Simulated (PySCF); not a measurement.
BF2, charge +1, singlet, at a GFN2-xTB geometry (a state made from the parent by changing its charge). Base run: HF/3-21G run with PySCF.

Geometry (Å):
```xyz
3

F      0.0000     0.0000    -1.2190
B      0.0000     0.0000     0.0000
F      0.0000     0.0000     1.2190
```
Charge +1, spin multiplicity 1.
All else is at PySCF's defaults.
Base energy -222.08240 Eh.

Each row names what was changed in the base input (with any setting that the change needs).

```json
[
 {"change": "base", "ΔE vs base (eV)": "0.00", "<S^2>": "0.000", "SCF cycles": "8"},
 {"change": "charge = 2; multiplicity = 4", "ΔE vs base (eV)": "40.81", "<S^2>": "3.896", "SCF cycles": "9"},
 {"change": "charge = 1; multiplicity = 5; reference = restricted open-shell", "ΔE vs base (eV)": "25.87", "<S^2>": "6.000", "SCF cycles": "9"},
 {"change": "reference = unrestricted", "ΔE vs base (eV)": "0.00", "<S^2>": "0.000", "SCF cycles": "9"},
 {"change": "charge = 1; multiplicity = 3", "ΔE vs base (eV)": "12.24", "<S^2>": "2.090", "SCF cycles": "10"},
 {"change": "charge = 0; multiplicity = 2", "ΔE vs base (eV)": "-4.73", "<S^2>": "0.756", "SCF cycles": "9"},
 {"change": "charge = 3; multiplicity = 1", "ΔE vs base (eV)": "67.36", "<S^2>": "0.000", "SCF cycles": "9"},
 {"change": "charge = 1; multiplicity = 5", "ΔE vs base (eV)": "25.20", "<S^2>": "6.057", "SCF cycles": "9"},
 {"change": "charge = 2; multiplicity = 2", "ΔE vs base (eV)": "26.06", "<S^2>": "0.896", "SCF cycles": "10"},
 {"change": "charge = 2; multiplicity = 4; reference = restricted open-shell", "ΔE vs base (eV)": "41.99", "<S^2>": "3.750", "SCF cycles": "8"}
]
```

Open shells are given as the SCF converged; they aren't shown to be the lowest states, and a large step between rows can be another state.

All states are at the same geometry, so the differences are vertical. Another spin state of an ion may lie lower. Anions depend strongly on diffuse functions, and one that lies above the neutral species isn't bound at this level. A row whose <S^2> is well above S(S+1) is a mixture of spin states.
